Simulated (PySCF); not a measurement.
All values below come from PBE-D3(BJ)/def2-TZVP // B3LYP-D3(BJ)/def2-TZVP run with PySCF. Isolated molecules, 0 K electronic values unless said otherwise. One relaxed conformer stands for a flexible species; it need not be the lowest. 

Reference species (SMILES): `N(=C)/C=N\[H]` (C–N–C–N torsion 68°) (neutral, multiplicity 1).

```json
{
 "HOMO": "-6.09 eV",
 "LUMO": "-2.41 eV"
}
```

Changed species: `CN=C=N`.

Give the shifts of the HOMO and LUMO.

the HOMO drops by 0.22 eV, to -6.31 eV; the LUMO rises by 2.08 eV, to -0.33 eV.
